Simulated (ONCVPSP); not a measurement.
Cutoff test, Cm, ONCV

```
Element                 : Cm
Generator               : ONCVPSP 4.0.1
Type                    : optimised norm-conserving Vanderbilt (ONCV)
Functional              : revPBE
Relativity              : non-relativistic
Frozen core             : [Xe] 4f14 5d10
Valence charge          : 18
Reference configuration : 5f7 6s2 6p6 6d1 7s2
Partial waves           : 6s+7s: rc 2.25 bohr, ncon 4, nbas 7, qcut 4.1 1/bohr, 2 projectors; 6p: rc 1.80 bohr, ncon 5, nbas 9, qcut 4.6 1/bohr, 2 projectors, debl 1.1 Ha; 6d: rc 4.00 bohr, ncon 4, nbas 8, qcut 4.7 1/bohr, 1 projector; 5f: rc 1.15 bohr, ncon 4, nbas 8, qcut 11 1/bohr, 2 projectors, debl 2.1 Ha
Local potential         : polynomial inside 0.90 bohr (lpopt 5, dvloc0 1 Ha)
Core correction         : polynomial model core, fcfact 0.4
```

Question: For each optimised wave give the share of its norm inside rc, the residual kinetic energy above qcut (Ha) and the cutoffs (Ha) for errors of 10, 1, 0.1 and 0.01 mHa per electron.

Answer:

```json
{"wave": "6s", "norm inside rc": "0.904", "residual KE": "8.3e-04", "10 mHa": "6.1", "1 mHa": "8.4", "0.1 mHa": "22.1", "0.01 mHa": "27.7"}
{"wave": "7s", "norm inside rc": "0.045", "residual KE": "3.4e-04", "10 mHa": "4.4", "1 mHa": "7.3", "0.1 mHa": "12.9", "0.01 mHa": "26.4"}
{"wave": "6p", "norm inside rc": "0.559", "residual KE": "7.5e-03", "10 mHa": "10.0", "1 mHa": "38.5", "0.1 mHa": "74.1", "0.01 mHa": "84.2"}
{"wave": "p projector 2", "norm inside rc": "0.093", "residual KE": "2.9e-03", "10 mHa": "7.8", "1 mHa": "15.0", "0.1 mHa": "79.0", "0.01 mHa": "102.8"}
{"wave": "6d", "norm inside rc": "0.844", "residual KE": "4.1e-10", "10 mHa": "4.2", "1 mHa": "5.7", "0.1 mHa": "6.9", "0.01 mHa": "8.0"}
{"wave": "5f", "norm inside rc": "0.603", "residual KE": "1.7e-03", "10 mHa": "52.3", "1 mHa": "70.3", "0.1 mHa": "191.9", "0.01 mHa": "223.5"}
{"wave": "f projector 2", "norm inside rc": "0.114", "residual KE": "1.0e-03", "10 mHa": "49.9", "1 mHa": "60.7", "0.1 mHa": "93.8", "0.01 mHa": "184.6"}
```

The occupied waves need 70 Ha and 192 Ha for 1 and 0.1 mHa. Note: ghosts flagged at negative energy: s at -541.5 eV, p at -238.5 eV, d at -107.1 eV; GHOST(+) flagged for s at 33.9 eV. A true bound ghost makes a file unfit for plane-wave use.

Run time: the ONCVPSP run behind this needed 5 s of wall time on one thread (processor not recorded).
